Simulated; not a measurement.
The numbers below are computed, except where a source is named.
Neutral copernicium inside a hard spherical wall (all orbitals vanish at R), configuration held at [Rn] 5f14 6d10 7s2 and not refilled when levels cross. Level of theory: scalar-relativistic Kohn-Sham, PBE, spin-unpolarised, spherical densities, point nucleus (a radial shooting solver on a logarithmic mesh with Libxc functionals). Eigenvalues in eV, with the zero of energy where the potential of the charges vanishes at infinity; a dash marks a level that is unbound or too diffuse for the functional's potential to be trusted. A positive occupied level is held by the wall or, in an anion where self-interaction has pushed it up, behind a barrier. The pressure on the wall is -dE/dV.

[
 {"R (bohr)": "free", "E (hartree)": "-47070.1458", "kinetic (hartree)": "63574.967", "e(5f)": "-72.361", "e(6p)": "-61.017", "e(7s)": "-9.443", "e(6d)": "-8.016", "e(7p, empty)": "-", "e(7d, empty)": "-", "pressure (GPa)": "0"},
 {"R (bohr)": "20", "E (hartree)": "-47070.1458", "kinetic (hartree)": "63574.968", "e(5f)": "-72.361", "e(6p)": "-61.017", "e(7s)": "-9.443", "e(6d)": "-8.016", "e(7p, empty)": "-", "e(7d, empty)": "-", "pressure (GPa)": "< 0.0001"},
 {"R (bohr)": "8", "E (hartree)": "-47070.1453", "kinetic (hartree)": "63574.974", "e(5f)": "-72.327", "e(6p)": "-60.984", "e(7s)": "-9.415", "e(6d)": "-7.986", "e(7p, empty)": "-0.359", "e(7d, empty)": "4.931", "pressure (GPa)": "0.0307"},
 {"R (bohr)": "7", "E (hartree)": "-47070.1432", "kinetic (hartree)": "63574.999", "e(5f)": "-72.233", "e(6p)": "-60.893", "e(7s)": "-9.337", "e(6d)": "-7.903", "e(7p, empty)": "0.099", "e(7d, empty)": "6.737", "pressure (GPa)": "0.201"},
 {"R (bohr)": "5", "E (hartree)": "-47070.0791", "kinetic (hartree)": "63575.509", "e(5f)": "-70.771", "e(6p)": "-59.500", "e(7s)": "-8.050", "e(6d)": "-6.653", "e(7p, empty)": "3.637", "e(7d, empty)": "16.252", "pressure (GPa)": "10.3"},
 {"R (bohr)": "4", "E (hartree)": "-47069.7842", "kinetic (hartree)": "63577.335", "e(5f)": "-66.977", "e(6p)": "-56.013", "e(7s)": "-4.355", "e(6d)": "-3.446", "e(7p, empty)": "10.930", "e(7d, empty)": "30.931", "pressure (GPa)": "92.0"},
 {"R (bohr)": "3.5", "E (hartree)": "-47069.2637", "kinetic (hartree)": "63580.130", "e(5f)": "-62.455", "e(6p)": "-52.001", "e(7s)": "0.607", "e(6d)": "0.459", "e(7p, empty)": "19.722", "e(7d, empty)": "46.185", "pressure (GPa)": "308"},
 {"R (bohr)": "3", "E (hartree)": "-47067.8739", "kinetic (hartree)": "63586.913", "e(5f)": "-54.019", "e(6p)": "-44.763", "e(7s)": "11.349", "e(6d)": "8.138", "e(7p, empty)": "37.594", "e(7d, empty)": "73.901", "pressure (GPa)": "1160"},
 {"R (bohr)": "2.5", "E (hartree)": "-47063.7475", "kinetic (hartree)": "63605.609", "e(5f)": "-37.600", "e(6p)": "-30.896", "e(7s)": "37.167", "e(6d)": "24.671", "e(7p, empty)": "77.533", "e(7d, empty)": "129.20", "pressure (GPa)": "5250"},
 {"R (bohr)": "2", "E (hartree)": "-47049.2443", "kinetic (hartree)": "63666.813", "e(5f)": "-2.597", "e(6p)": "1.072", "e(7s)": "109.44", "e(6d)": "66.521", "e(7p, empty)": "178.43", "e(7d, empty)": "255.26", "pressure (GPa)": "31300"},
 {"R (bohr)": "1.5", "E (hartree)": "-46983.3834", "kinetic (hartree)": "63918.768", "e(5f)": "86.551", "e(6p)": "106.24", "e(7s)": "354.82", "e(6d)": "205.41", "e(7p, empty)": "485.05", "e(7d, empty)": "606.70", "pressure (GPa)": "286000"}
]

Run times: 11 timed runs behind this took 0.26 to 0.32 s of wall time each (median 0.28 s), on one thread (processor not recorded).
